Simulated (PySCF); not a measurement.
A side-by-side comparison of computed properties.

First species: C6H12O2Si.
Atom-mapped SMILES: `[CH:1]#[C:2][CH2:3][SiH2:4][O:5][C@@H:6]([CH3:7])[CH2:8][OH:9]` (hydrogens: H10 on C1; H11, H12 on C3; H13, H14 on Si4; H15 on C6; H16, H17, H18 on C7; H19, H20 on C8; H21 on O9)

Second species: C4H13FSi3.
SMILES with atom numbers: `[CH3:1][Si@@H:2]1[CH2:3][Si@H:4]([CH2:5][SiH3:6])[C@H:7]1[F:8]` (hydrogens: H9, H10, H11 on C1; H12 on Si2; H13, H14 on C3; H15 on Si4; H16, H17 on C5; H18, H19, H20 on Si6; H21 on C7)

Levels: PBE0/pcSseg-1 for HOMO energy, LUMO energy and HOMO–LUMO gap. Geometries: GFN2-xTB. Each species is one conformer at its optimised geometry, gas phase, non-relativistic unless stated; the electronic structure was computed with PySCF and density fitting.

Dipoles, sizes and rotational constants follow the conformer. The torsions of the flexible species, by atom-mapped SMILES:
- `[CH3:1][Si@@H:2]1[CH2:3][Si@H:4]([CH2:5][SiH3:6])[C@H:7]1[F:8]`: C3–Si4–C5–Si6 -166°

The conformers of `C#CC[SiH2]O[C@@H](C)CO` aren't listed.

Values for the first species:

* HOMO energy: -7.55 eV
* LUMO energy: 0.41 eV
* HOMO–LUMO gap: 7.96 eV

(1) Estimate the same properties for the second species, and the change in each.

Answers

(1) 
```csv
property,first,second,second less first
HOMO energy,-7.55 eV,-7.22 eV,+0.33 eV
LUMO energy,0.41 eV,-0.01 eV,-0.42 eV
HOMO–LUMO gap,7.96 eV,7.21 eV,-0.75 eV
```

Of two timed runs behind this (PBE0/pcSseg-1 NMR shielding; inputs of 21 atoms), the shorter took 70 s of wall time and the longer 85 s, on one thread of Arm Neoverse N1. The hosts were shared, so the times are rough.
